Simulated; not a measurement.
Program: an electronic-structure code. Geometries: PBE0-D4/def2-TZVP. ΔE: electronic, gas phase. CBS: MP2 limit from def2 TZ/QZ plus the TZ coupled-cluster correction, frozen cores. Functionals use def2-TZVPP. B3LYP here is the variant with VWN-RPA as its local correlation; programs differ in this. For Ge outer-core shells are correlated without core-valence functions, which leaves a few kJ/mol of doubt a bond. Scalar relativity is left out up to krypton. Each species was taken in one conformer, which may not be the lowest.

Consider the substitution at a C–Ge bond: `C[CH2][Ge][CH2]C` + `OB(O)S` → `CCSB(O)O` + `C[CH2][GeH]`.

| level | ΔE (kcal/mol) | difference from CCSD(T)/CBS |
| --- | --- | --- |
| r2SCAN-D4 | 5.1 | -1.0 |
| PBE0-D4 | 4.9 | -1.2 |
| B3LYP-D4 | 5.0 | -1.1 |
| ωB97X-V | 4.4 | -1.7 |
| ωB97M-V | 5.0 | -1.1 |
| PBE | 4.6 | -1.5 |
| PBE0 | 4.5 | -1.6 |
| B3LYP | 4.3 | -1.8 |
| HF/def2-TZVPP | 2.8 | -3.3 |
| SCS-MP2/def2-TZVPP | 6.0 | -0.1 |
| CCSD/def2-TZVPP | 6.1 | 0.0 |
| MP2/def2-QZVPP | 6.8 | 0.7 |
| SCS-MP2/def2-QZVPP | 5.8 | -0.3 |
| HF/CBS(def2) | 2.7 | -3.4 |
| MP2/CBS(def2) | 6.7 | 0.6 |
| CCSD/CBS(def2) | 5.9 | -0.2 |
| CCSD(T)/CBS | 6.1 | 0 |

Largest T1 diagnostic among the species: 0.012.

In def2-TZVPP, CCSD(T) changes the Hartree–Fock value by +3.5 kcal/mol (the triples alone add +0.2 kcal/mol) and MP2 changes it by +4.2 kcal/mol.

CCSD(T)/CBS has its own doubt, a few kJ/mol and more with outer-core shells, so smaller differences from it don't rank the levels.

Wall times of runs on species here (7 to 15 atoms): PBE0-D4/def2-TZVPP single point (4 runs), 0.75 to 20 s each on 2 to 4 threads, plus one NVIDIA H100 GPU for 2 of the runs; PBE0-D4/def2-TZVP vibrational analysis (3 runs), 28 s to 3.3 min each on 2 to 4 threads, plus one NVIDIA H100 GPU for one of the runs. They ran on AMD EPYC 7R13 or AMD EPYC 9R45 (where recorded). Some hosts and some GPUs were shared, and the program was a development build.
